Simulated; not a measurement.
Compare A (`OC1(F)[SiH2][SiH2]1`) with its isomer B (`F[SiH]1C[SiH2]O1`).

Program: an electronic-structure code. Geometries: PBE0-D4/def2-TZVP. ΔE: electronic, gas phase. CBS: MP2 limit from def2 TZ/QZ plus the TZ coupled-cluster correction, frozen cores. DFT in def2-TZVPP. B3LYP here is the variant with VWN-RPA as its local correlation; programs differ in this. Each species was taken in one conformer, which may not be the lowest.

A:

Z-matrix (Å, degrees):
```
C
F 1 1.384
Si 1 1.922 2 116.9
O 1 1.374 2 111.7 3 -135.4
Si 1 1.936 2 116.6 3 82.9
H 3 1.481 1 117.2 2 -135.5
H 3 1.481 1 115.1 2 4.0
H 4 0.964 1 109.3 2 -76.2
H 5 1.484 1 114.9 2 135.2
H 5 1.483 1 117.4 2 -3.0
```

B:

Z-matrix (Å, degrees):
```
Si
C 1 1.872
Si 1 2.472 2 49.1
F 1 1.591 2 113.8 3 -113.6
O 1 1.657 2 91.8 3 0.7
H 1 1.477 2 120.0 3 118.6
H 2 1.090 1 115.4 3 115.8
H 2 1.091 1 115.6 3 -114.5
H 3 1.483 1 124.5 2 -96.5
H 3 1.483 1 124.7 2 95.2
```

(1) Which is lower in electronic energy at CCSD(T)/CBS, and by how much? (Best estimate.)

(2) Give E(B) − E(A) in kcal/mol with PBE0-D4, r2SCAN-D4, MP2/def2-TZVPP, B2PLYP, CCSD(T)/def2-TZVPP, ωB97M-V, B3LYP-D4. (Best estimate.)

Largest T1 diagnostic: 0.015.

Results:

(1) The calculation gave: B, by 151.1 kcal/mol.

(2) The program gave: PBE0-D4 -141.0, r2SCAN-D4 -145.1, MP2/def2-TZVPP -156.9, B2PLYP -149.7, CCSD(T)/def2-TZVPP -149.7, ωB97M-V -148.6, B3LYP-D4 -144.4. None reverses the order clearly.

From PBE to PBE0 (25 % exact exchange), in def2-TZVPP and without D4, E(B) − E(A) moves by −7.7 kcal/mol. In def2-TZVPP, CCSD(T) changes the Hartree–Fock value by +9.1 kcal/mol (the triples alone add +2.1 kcal/mol) and MP2 changes it by +2.0 kcal/mol.

Wall-clock times of runs on species here (10 atoms): PBE0-D4/def2-TZVPP single point (2 runs), 2.1 to 12 s each; r2SCAN-D4/def2-TZVPP single point (2 runs), 3.8 to 16 s each; wB97M-V/def2-TZVPP single point (2 runs), 8.5 to 36 s each; B97M-V/def2-TZVPP single point, 23 s; CCSD(T)/def2-TZVPP single point (2 runs), 92 s to 3.2 min each; PBE0-D4/def2-TZVP vibrational analysis, 4.6 min. They ran on 4 threads of Arm Neoverse V2 (where recorded). Some hosts were shared with other jobs. The program was a development build.
